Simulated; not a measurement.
The numbers below are computed, except where a source is named.
The nuclear charge of the hassium ion Hs2+ is varied continuously with 106 electrons held in [Rn] 5f14 6d5 7s1. Level of theory: scalar-relativistic Kohn-Sham, r2SCAN, spin-unpolarised, spherical densities, finite nucleus; meta-GGA in the generalised Kohn-Sham scheme; Fermi nuclear charge, rms radius 5.97 fm (estimated from 0.836 A^(1/3) + 0.57 fm) (a radial shooting solver on a logarithmic mesh with Libxc functionals). By the Hellmann-Feynman theorem dE/dZ = E(electron-nucleus)/Z, the electronic potential at the nucleus (averaged over a nucleus of fixed radius). The scalar-relativistic energy here is not variational (the density holds large components alone), so the two differ by a part that grows with Z.

Z       E (hartree)  E(electron-nucleus)/Z (hartree)  HOMO  e(HOMO) (eV)  <r> HOMO (bohr)
107.5   -42004.6481                         -1025.64    6d       -17.334            1.970
107.75  -42266.4289                         -1030.32    6d       -20.175            1.923
108     -42529.4316                         -1035.02    6d       -23.125            1.879
108.25  -42793.6621                         -1039.75    6d       -26.179            1.839
108.5   -43059.1264                         -1044.49    7s       -28.999            2.390
108.75  -43325.8310                         -1049.26    7s       -31.742            2.345
109     -43593.7821                         -1054.06    7s       -34.562            2.303

The central difference of E at Z = 108 is -1054.466 hartree, to compare with the third column; the second derivative is -19.6 hartree.

Timing: 7 timed runs behind this took 0.15 to 0.16 s of wall time each (median 0.15 s), on one thread (processor not recorded).
